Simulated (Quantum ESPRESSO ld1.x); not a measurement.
Q: These are the eigenvalues of the occupied orbitals of an atom or ion with whole-number occupations (eV). All-electron calculation, Dirac Kohn-Sham, revPBE, spin-unpolarised, spherical densities, point nucleus. Program: ld1.x of Quantum ESPRESSO 7.5.

| orbital | eigenvalue |
|---|---|
| 1s1/2 | -93145.5 |
| 2s1/2 | -16818.6 |
| 2p1/2 | -16163.8 |
| 2p3/2 | -13706.8 |
| 3s1/2 | -4102.93 |
| 3p1/2 | -3807.55 |
| 3p3/2 | -3255.51 |
| 3d3/2 | -2774.84 |
| 3d5/2 | -2658.31 |
| 4s1/2 | -976.183 |
| 4p1/2 | -847.276 |
| 4p3/2 | -710.334 |
| 4d3/2 | -501.534 |
| 4d5/2 | -475.988 |
| 4f5/2 | -204.465 |
| 5s1/2 | -199.843 |
| 4f7/2 | -198.487 |
| 5p1/2 | -154.525 |
| 5p3/2 | -127.397 |
| 5d3/2 | -63.5297 |
| 5d5/2 | -60.0466 |
| 6s1/2 | -43.1094 |
| 6p1/2 | -32.2242 |

Which element is it, and in what charge state? The configuration may be excited. Open shells, if any, fill j = l - 1/2 first.

A: Z = 84, polonium, charge +3: Po3+ in [Hg] 6p1. The list shows which subshells hold electrons but not how many an open one holds; the 1s level, -3423 hartree, gives Z - s = 82.7 by -(Z - s)^2/2, which with screening and relativity narrows Z to a few neighbours, and the depths of the outer levels then fix element, charge and occupations together.

The run behind this took 1 s (wall time) on one thread (processor not recorded).
